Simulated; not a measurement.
Species: the selenium ion Se31+. Configuration: 1s1 2s2 (not the ground configuration). All-electron calculation, Dirac Kohn-Sham, exchange-only PBE, spin-unpolarised, spherical densities, finite nucleus; Fermi nuclear charge, rms radius 4.14 fm. Program: a radial shooting solver on a logarithmic mesh with Libxc functionals.

Normalised radial functions P(r) = r R(r) (large component), r in bohr:

| r | 1s1/2 | 2s1/2 |
|---|---|---|
| 0.003821 | 1.4130 | 0.4972 |
| 0.004207 | 1.5305 | 0.5382 |
| 0.00463 | 1.6556 | 0.5816 |
| 0.005097 | 1.7883 | 0.6276 |
| 0.00561 | 1.9286 | 0.6760 |
| 0.006176 | 2.0762 | 0.7266 |
| 0.006798 | 2.2308 | 0.7793 |
| 0.007483 | 2.3918 | 0.8338 |
| 0.008237 | 2.5585 | 0.8896 |
| 0.008995 | 2.7152 | 0.9415 |
| 0.009901 | 2.8893 | 0.9982 |
| 0.0109 | 3.0651 | 1.0542 |
| 0.012 | 3.2405 | 1.1084 |
| 0.01321 | 3.4131 | 1.1597 |
| 0.01454 | 3.5801 | 1.2065 |
| 0.016 | 3.7381 | 1.2470 |
| 0.01761 | 3.8837 | 1.2794 |
| 0.01939 | 4.0128 | 1.3012 |
| 0.02134 | 4.1211 | 1.3100 |
| 0.02349 | 4.2042 | 1.3031 |
| 0.02586 | 4.2576 | 1.2776 |
| 0.02846 | 4.2771 | 1.2303 |
| 0.03108 | 4.2618 | 1.1655 |
| 0.03421 | 4.2057 | 1.0685 |
| 0.03766 | 4.1065 | 0.9417 |
| 0.04146 | 3.9628 | 0.7832 |
| 0.04563 | 3.7752 | 0.5918 |
| 0.05023 | 3.5458 | 0.3675 |
| 0.05529 | 3.2788 | 0.1118 |
| 0.06086 | 2.9804 | -0.1723 |
| 0.067 | 2.6584 | -0.4794 |
| 0.07375 | 2.3223 | -0.8023 |
| 0.08118 | 1.9828 | -1.1313 |
| 0.08936 | 1.6510 | -1.4550 |
| 0.09836 | 1.3376 | -1.7602 |
| 0.1074 | 1.0740 | -2.0112 |
| 0.1182 | 0.8189 | -2.2400 |
| 0.1301 | 0.6021 | -2.4084 |
| 0.1433 | 0.4252 | -2.5051 |
| 0.1577 | 0.2873 | -2.5229 |
| 0.1736 | 0.1849 | -2.4597 |
| 0.1911 | 0.1128 | -2.3196 |
| 0.2103 | 0.0649 | -2.1129 |
| 0.2315 | 0.0350 | -1.8554 |
| 0.2548 | 0.0176 | -1.5671 |
| 0.2805 | 0.0082 | -1.2693 |
| 0.3088 | 0.0035 | -0.9827 |
| 0.3372 | 0.0015 | -0.7444 |
| 0.3712 | 0.0005 | -0.5224 |
| 0.4086 | 0.0002 | -0.3459 |
| 0.4497 | 0.0000 | -0.2150 |
| 0.495 | 0.0000 | -0.1246 |
| 0.5449 | 0.0000 | -0.0669 |
| 0.5998 | 0.0000 | -0.0331 |

1s1/2: eigenvalue -15315.6 eV, 0 radial nodes, <r> = 0.0434 bohr, 90 % of the charge inside 0.0774 bohr. 2s1/2: eigenvalue -3638.4 eV, 1 radial node at r = 0.0575 bohr, <r> = 0.177 bohr, 90 % of the charge inside 0.271 bohr.

Cost: the calculation behind this took 0.02 s on one thread (processor not recorded).
